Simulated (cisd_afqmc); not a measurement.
Input (AFQMC/CISD/cc-pVDZ; cisd_afqmc is a phaseless AFQMC code with CISD trial states that reads the integrals written by the unnamed code):

Unnamed-code input:
```python
import cisd_afqmc

open("ham.yaml", "w").write("""\
crystal:
  periodic: [false, false, false]
  atoms:
    - {symbol: C, position_ang: [-0.16897204, -0.09457851, -0.44485255]}
    - {symbol: O, position_ang: [0.21458798, 0.37402546, 0.60752381]}
    - {symbol: H, position_ang: [0.04068144, -1.92177498, -0.21897362]}
    - {symbol: H, position_ang: [-1.24829857, -0.30937203, -0.64080565]}
    - {symbol: H, position_ang: [0.50474554, -0.19358558, -1.33129592]}
basis:
  gaussian:
    orbitals: cc-pVDZ
magnetization: {spin_polarized: true, initial_magnetization: 1}
correlation: {method: ccsd, electrons: outside_noble_gas, hamiltonian_folder: ham}
""")
rep = cisd_afqmc.dft("ham.yaml")
e_ccsd = rep["correlation"]["coupled_cluster"]["energy"]["hartree"]
out = cisd_afqmc.run("ham", e_ccsd, trial="CISD", walkers=2000, populations=1, threads=12, dt=0.005, steps=40, early=24, settle=10, least=100,
    cut=5e-5, rank_cut=2e-4, target=0.0004, seconds=1000, seed=4, memory=62639, gpu=True)
```

Output:

```
orbitals 41, occupied [7, 6], factors 227 of 389, rank of the doubles 232 of 448
E(HF) = -114.365324
E(CCSD) on the cut factors = -114.698240, shift to the whole factors -0.000010
Energy of the trial state on the determinant = -114.698218
  tau behind 7.2 of longer steps, mean of the populations' last blocks
   2.0  -114.70965
   4.0  -114.71041
   6.0  -114.70824
   8.0  -114.71085
  10.0  -114.70928
  12.0  -114.70937
  14.0  -114.70991
  16.0  -114.71002
  18.0  -114.70910
  20.0  -114.71002
  22.0  -114.71006
blocks 99 (1 outliers left out), error by blocks joined: 1: 0.00014, 2: 0.00017, 4: 0.00021, 8: 0.00017
E(AFQMC/CISD) = -114.70995 +/- 0.00021
```

The determinant is spin-contaminated: <S^2> is 0.92, 0.17 over the pure value.
